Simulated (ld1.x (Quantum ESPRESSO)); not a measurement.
La: TM pseudisation with revPBE, fully relativistic reference atom.

The input file (ld1.x (Quantum ESPRESSO) 7.5):

```
&input
   title='La', zed=57., rel=2, dft='REVPBE', iswitch=3,
   config='[Xe] 4f0 5d1 6s2 6p0', rel_dist='average',
   nld=7, rlderiv=3.30, eminld=-5.0, emaxld=5.0, deld=0.02
 /
 &inputp
   pseudotype=2, tm=.true., lloc=3,
   nlcc=.true., rcore=1.15,
   file_pseudopw='La.UPF', file_wfcaegen='ae.wfc', file_wfcncgen='nc.wfc', file_beta='beta', file_chi='chi'
 /
4
5S  1  0   2.00   0.00  2.60  2.60  0.0
5P  2  1   6.00   0.00  3.05  3.05  0.0
5D  3  2   1.00   0.00  2.10  2.10  0.0
4F  4  3   0.00   0.00  1.15  1.15  0.0
 &test
   configts(1)='4f0 5s2 5p6 5d1 6s2 6p0'
 /
```

Command:

```bash
ld1.x < La.in > La.out
```

Output (shortened: banner, matrices, multipoles, cross overlaps and the repeated all-electron block are left out):

```
[... start of the log left out ...]
      Wfc   5S  rcut= 2.604  Using Troullier-Martins method

      Wfc   5P  rcut= 3.025  Using Troullier-Martins method

      Wfc   5P  rcut= 3.025  Using Troullier-Martins method

      Wfc   5D  rcut= 2.079  Using Troullier-Martins method

      Wfc   5D  rcut= 2.079  Using Troullier-Martins method

       Warning: n=2, l=0 expected 1 nodes, found 3
       Setting wfc to zero for this iteration
       (This warning will only be printed once per wavefunction)

     ------------------- End of pseudopotential generation -------------------

     Computing logarithmic derivative in   3.28123

       Warning: n=1, l=0 expected 0 nodes, found 2
       Setting wfc to zero for this iteration
       (This warning will only be printed once per wavefunction)

       Warning: n=2, l=1 expected 0 nodes, found 1
       Setting wfc to zero for this iteration
       (This warning will only be printed once per wavefunction)

       Warning: n=3, l=2 expected 0 nodes, found 1
       Setting wfc to zero for this iteration
       (This warning will only be printed once per wavefunction)

 %%%%%%%%%%%%%%%%%%%%%%%%%%%%%%%%%%%%%%%%%%%%%%%%%%%%%%%%%%%%%%%%%%%%%%%%%%%%%%
     Error in routine run_pseudo (1):
     Errors in PS-KS equation
 %%%%%%%%%%%%%%%%%%%%%%%%%%%%%%%%%%%%%%%%%%%%%%%%%%%%%%%%%%%%%%%%%%%%%%%%%%%%%%

     stopping ...
```

The run stopped because the pseudo-atom solver did not find the valence states with the expected number of nodes, which is the usual sign of a ghost state.

The run took about 0.88 s on one core of a shared server CPU.
